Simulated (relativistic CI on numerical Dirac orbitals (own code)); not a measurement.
## What each ingredient does to the levels of Cf36+

Base calculation: Dirac-Coulomb-Breit CI, orbitals from a KLI potential per configuration, model QED (radiative potential, 1s self-energy scaled to tabulated hydrogen-like ionisation energies), unscaled Slater integrals.

Configurations in the expansion (outside the closed core [Kr] 4d10): 4f14 5s2, 4f14 5s 5p, 4f14 5s 5d, 4f14 5s 5f, 4f14 5p 5d, 4f13 5s2 5p, 4f14 5s 5g, 4f13 5s2 5d, 4f14 5p2, 4f13 5p3, 4f13 5p2 5d, 4f14 5d2, 4f13 5p 5d2, 4f13 5d3, 4f14 5f2, 4f13 5p 5f2, 4f13 5d 5f2. Double excitations out of closed p, d and f shells are left out; levels of such configurations are missing from the list, as are those of other unlisted configurations, and high levels can miss mixing partners.

Variants: (1) non-relativistic limit. Shifts of the energy above 4f14 5s2 1S_0, in eV, for the lowest level and the first level of each name with at least 55 % of one term (blank where a level changes its place among those of its configuration and J or its character, or is not in the variant):

```csv
Level,Base,Δ(1)
4f14 5s2 1S_0,0.000,0.000
4f14 5s 5p 3P°_0,71.899,-13.835
4f14 5s 5p 3P°_1,77.769,-19.706
4f14 5p2 3P_0,163.383,-34.966
4f14 5s 5p 3P°_2,183.873,-125.810
4f14 5s 5p 1P°_1,195.868,-121.102
4f14 5p2 3P_1,269.792,-141.375
4f14 5p2 1D_2,271.019,
4f13 5s2 5p 3D_3,292.419,+176.289
4f13 5s2 5p 3G_3,309.259,+160.834
4f14 5s 5d 3D_1,313.879,-132.611
4f14 5s 5d 3D_2,316.913,-135.644
4f14 5s 5d 3D_3,334.354,-153.086
4f14 5s 5d 1D_2,339.806,-147.552
4f14 5p2 3P_2,383.972,
4f14 5p2 1S_0,389.259,-247.906
4f14 5p 5d 3F°_2,390.097,-148.987
4f13 5s2 5p 3G_5,404.187,+65.906
4f13 5s2 5p 3F_4,407.695,
4f13 5s2 5p 3D_1,419.656,+49.051
4f14 5s 5f 3F°_2,488.321,-153.684
4f14 5s 5f 3F°_4,492.652,-158.015
```

At this charge energies of transitions that change n are usually good to better than 1 %, and those within a shell (Δn = 0) to a few per cent.

Ionisation energy from the two ground configurations alone: base 1415.13 eV. The NIST ASD value (theoretical) is 1420 eV.

LS names give the leading component of a level, which can be under half, so a name can repeat, a term be missing and a line seem to break the LS rules.

Time and hardware: of two timed runs behind this, the shorter needed 1.7 s of wall time and the longer 2.5 s, on one thread of Arm Neoverse V2. The hosts were shared with other jobs, which can slow a run.
